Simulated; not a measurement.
Question: Spin polarisation of the 7p4 shell in neutral livermorium. Start: [Rn] 5f14 6d10 7s2 7p(up 2, down 2); electrons of 7p are moved from spin down to spin up, other shells keep equal spins. Calculated with a radial shooting solver on a logarithmic mesh with Libxc functionals: scalar-relativistic Kohn-Sham, SCAN, spin-polarised, spherical densities, finite nucleus; meta-GGA in the generalised Kohn-Sham scheme; Fermi nuclear charge, rms radius of each element as measured or else 0.836 A^(1/3) + 0.57 fm. Estimate the energy gained and the exchange splitting at a moment of 2 Bohr magnetons.

Answer: At moment 2 the spin-polarisation energy is -0.533 eV and the 7p exchange splitting 1.348 eV, that is 0.674 eV per Bohr magneton; E = -I m^2/4 would give I = 0.533 eV.

Of two timed runs behind this, the shorter took 0.27 s of wall time and the longer 0.41 s, on one thread (processor not recorded).
